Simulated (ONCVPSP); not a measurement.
Er ONCV: all-electron and pseudo phase curves

```json
{"Element": "Er", "Generator": "ONCVPSP 4.0.1", "Type": "optimised norm-conserving Vanderbilt (ONCV)", "Functional": "PBE", "Relativity": "fully relativistic", "Frozen core": "[Kr] 4d10", "Valence charge": "22", "Reference configuration": "4f11 5s2 5p6 5d1 6s2", "Partial waves": "5s+6s: rc 2.40 bohr, ncon 4, nbas 8, qcut 4.6 1/bohr, 2 projectors; 5p: rc 1.65 bohr, ncon 3, nbas 7, qcut 5.4 1/bohr, 2 projectors, debl 3 Ha; 5d: rc 3.10 bohr, ncon 4, nbas 8, qcut 6.1 1/bohr, 1 projector; 4f: rc 1.25 bohr, ncon 3, nbas 7, qcut 13.1 1/bohr, 3 projectors, debl 0.7 Ha", "Local potential": "polynomial inside 1.25 bohr (lpopt 4, dvloc0 0 Ha)", "Core correction": "Teter function, fcfact 4, rcfact 1.5"}
```

Open shells are filled in proportion to 2j + 1.

The phase is arctan(r·R′/R) of the radial function R(r), unwrapped; energies in Ha, scanned from -4 to 5 Ha. A pole is an energy at which the radial function vanishes at the test radius. The pseudo phase is shifted by a multiple of π to meet the all-electron one at the reference energy, and phase errors are pseudo minus all-electron; the curves can meet again beyond the range given. Levels narrower than the energy grid can be missing from the lists of poles.

For each channel, where are the poles, and over which energies does the pseudopotential scatter like the atom?

| channel | radius (bohr) | reference energy (Ha) | poles, all-electron | poles, pseudo | unbroken range about the reference energy with phases within 0.05 rad | phase error 1 Ha above the reference energy (rad) |
| --- | --- | --- | --- | --- | --- | --- |
| s | 2.44 | -0.16 | -1.99, 2.24 | -1.99, 2.01, 3.46 | below 2.3 | -0.004 |
| p3/2 | 1.67 | -1.03 | 0.63 | 0.63 | below 4.3 | -0.000 |
| p1/2 | 1.67 | -1.24 | 0.11 | 0.11 | the whole range | -0.000 |
| d5/2 | 3.15 | -0.07 | 0.18, 2.37 | 0.18, 2.34 | below 3.2 | -0.007 |
| d3/2 | 3.15 | -0.08 | 0.15, 2.32 | 0.15, 2.32 | below 3.4 | +0.021 |
| f7/2 | 1.27 | -0.33 | 0.27 | 0.27 | the whole range | +0.000 |
| f5/2 | 1.27 | -0.37 | 0.21 | 0.21 | the whole range | +0.000 |

Note: no bound ghost flagged; GHOST(+) flagged for s at 73.4 eV.

Phases in the f5/2 channel:

| E (Ha) | all-electron | pseudo |
| --- | --- | --- |
| -3.98 | 1.206 | 1.206 |
| -3.74 | 1.190 | 1.190 |
| -3.50 | 1.172 | 1.172 |
| -3.26 | 1.151 | 1.151 |
| -3.02 | 1.125 | 1.125 |
| -2.78 | 1.095 | 1.095 |
| -2.54 | 1.058 | 1.058 |
| -2.30 | 1.010 | 1.010 |
| -2.06 | 0.947 | 0.947 |
| -1.82 | 0.859 | 0.859 |
| -1.58 | 0.728 | 0.728 |
| -1.34 | 0.517 | 0.517 |
| -1.10 | 0.161 | 0.161 |
| -0.86 | -0.364 | -0.365 |
| -0.62 | -0.869 | -0.869 |
| -0.38 | -1.197 | -1.197 |
| -0.14 | -1.395 | -1.395 |
| 0.10 | -1.525 | -1.525 |
| 0.34 | -1.618 | -1.618 |
| 0.58 | -1.691 | -1.691 |
| 0.82 | -1.753 | -1.753 |
| 1.06 | -1.810 | -1.810 |
| 1.30 | -1.865 | -1.865 |
| 1.54 | -1.920 | -1.920 |
| 1.78 | -1.979 | -1.979 |
| 2.02 | -2.045 | -2.045 |
| 2.26 | -2.120 | -2.120 |
| 2.50 | -2.209 | -2.209 |
| 2.74 | -2.317 | -2.317 |
| 2.98 | -2.450 | -2.450 |
| 3.22 | -2.616 | -2.616 |
| 3.46 | -2.817 | -2.817 |
| 3.70 | -3.049 | -3.049 |
| 3.94 | -3.293 | -3.293 |
| 4.18 | -3.524 | -3.524 |
| 4.42 | -3.724 | -3.724 |
| 4.66 | -3.886 | -3.886 |
| 4.90 | -4.016 | -4.016 |

Time and hardware: the ONCVPSP run behind this took 12 s of wall time on one thread (processor not recorded).
